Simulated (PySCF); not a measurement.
**Computed structure and properties of [Eu(MeCOO)]2+**

System: [Eu(MeCOO)]2+ (singlet in the valence; each metal's 4f electrons, 6 of them, lie in its core potential, out of spins and levels); start: template (Cs). Method: PySCF 2.14.0, RKS TPSS, Eu lcecp-1-SVP with ECP52, O def2-SVP, C def2-SVP, H def2-SVP; non-relativistic Hamiltonian with scalar-relativistic core potentials where named; density fitting; no spin-orbit coupling.

Input of the relaxation:

```python
mol = gto.M(atom='''
Eu     0.00000     0.00000    -0.81302
O      1.10000     0.00000     1.41528
O     -1.10000     0.00000     1.41528
C      0.00000     0.00000     2.04528
C      0.00000     0.00000     3.55528
H     -1.02770     0.00000     3.91858
H      0.51380    -0.89000     3.91858
H      0.51380     0.89000     3.91858''',
    basis={'Eu': 'lcecp-1-SVP', 'O': 'def2-SVP', 'C': 'def2-SVP', 'H': 'def2-SVP'},
    ecp={'Eu': 'lcecp-1-SVP'},
    charge=2, spin=0)
mf = dft.RKS(mol, xc='TPSS')
mf.grids.atom_grid = (50, 194)  # f atoms: unpruned, at least (60, 302)
mf = mf.density_fit()  # fitting sets: Eu AutoAux, O def2-universal-JKFIT, C def2-universal-JKFIT, H def2-universal-JKFIT
mf.conv_tol = 1e-08; mf.max_cycle = 55
mf.kernel(dm0)  # dm0: converged density of the start geometry
# quasi-Newton relaxation in Cartesian coordinates to a largest gradient under 0.00045 Eh/bohr, steps kept in the point group
```

Run from Python with OMP_NUM_THREADS=2; the lines above give its settings. Where DIIS fails, smearing, a level shift and second-order steps follow.
It took 34 s on 2 threads of Arm Neoverse V2, with other jobs on the host, from the converged density of the start.

Course of the relaxation:

```csv
step,energy above end (eV),largest force component within the symmetry (eV/Å)
0,1.1877,4.141
1,0.5798,3.766
2,0.0911,2.549
3,0.0209,0.990
4,0.0004,0.092
5,0.0001,0.027
6,0.0000,0.022
```

Relaxed geometry (Cs):

```xyz
8

Eu    0.0173    0.0000   -0.5233
O     1.0907    0.0000    1.3345
O    -1.1029    0.0000    1.3132
C    -0.0156    0.0000    2.0561
C    -0.0268    0.0000    3.5200
H    -1.0537    0.0000    3.9117
H     0.5455   -0.8808    3.8808
H     0.5455    0.8808    3.8808
```

```json
{"contact": "Eu1–O2 (MeCOO)", "Å": "2.146"}
```

On the finer grid (75, 302):

| Item | Value |
| --- | --- |
| HOMO | -17.79 eV |
| LUMO | -13.55 eV |
| Dipole about the centre of mass | 1.81 D |
| Set of Mulliken populations of Eu1 outside the core potential | s 2.14, p 6.09, d 0.88, f 0.06 |
| D3(BJ) dispersion energy (not in the energies) | -0.188 eV |

```csv
atom,Mulliken (e),Löwdin (e),spin (e)
Eu1,1.83,1.68,0.00
O2,-0.33,-0.12,0.00
O3,-0.32,-0.12,0.00
C4,0.31,0.24,0.00
C5,0.05,-0.01,0.00
H6,0.14,0.09,0.00
H7,0.16,0.12,0.00
H8,0.16,0.12,0.00
```

The 4f levels lie in the core potential and are missing. Their spin isn't counted.

No frequency check is given for this geometry.

Taking off one MeCOO (charge -1, singlet; the rest: singlet) in vacuum, both parts rigid, costs 25.16 eV; the small basis without counterpoise inflates it. Most of it is the attraction of opposite charges; other ways to part are cheaper, and one spin state was tried for the rest.

Rigid scan of MeCOO along the line from its metal:

(distance to the donors' midpoint (Å), energy (eV)): (1.55, 1.519), (1.65, 0.600), (1.75, 0.134), (1.85, 0.000), (1.95, 0.105), (2.05, 0.378), (2.25, 1.211)

One start shape was tried, so this needn't be the lowest isomer.

An lcecp potential fixes the number of 4f electrons, so in runs with it no electron can move into or out of that shell.
